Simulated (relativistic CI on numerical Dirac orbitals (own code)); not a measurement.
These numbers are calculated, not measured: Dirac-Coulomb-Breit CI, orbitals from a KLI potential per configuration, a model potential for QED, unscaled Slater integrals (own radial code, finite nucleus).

The strongest absorption lines from the ground level of an ion, among the configurations computed and to levels below about 3060 eV (vacuum wavelength in nm, gf): 0.41331 (0.088), 0.41455 (0.72), 0.41480 (0.5), 0.41585 (0.35), 0.41624 (0.082), 1.8769 (1.9), 1.9775 (1.3), 2.0571 (0.12).

(1) Which ion is it?
A. Ac⁶⁴⁺
B. Ac⁶⁶⁺
C. Au⁵⁴⁺
D. Ac⁶²⁺

Answers

(1) A. Ac⁶⁴⁺ has 25 electrons and the ground level 3s²3p⁶3d⁷ ⁴F9/2; the strongest line goes to 3s²3p⁵3d⁸ ⁴D°7/2. The pattern of lines fixes the number of electrons, and along that sequence the line energies rise steadily with the charge (about as its square where n changes within one kind of shell, about linearly where n is kept but much faster in heavy ions where fine structure, which grows about as Z⁴, sets the gap, and irregularly where shells cross), which fixes Z. Configurations outside the model, such as inner-shell arrays, can give stronger lines. At this charge energies of transitions that change n are usually good to better than 1 %, and those within a shell (Δn = 0) to a few per cent.

LS names give the leading component of a level, which can be under half, so a name can repeat, a term be missing and a line seem to break the LS rules.

Run time: the calculation behind this took 1 s of wall time on one thread (processor not recorded).
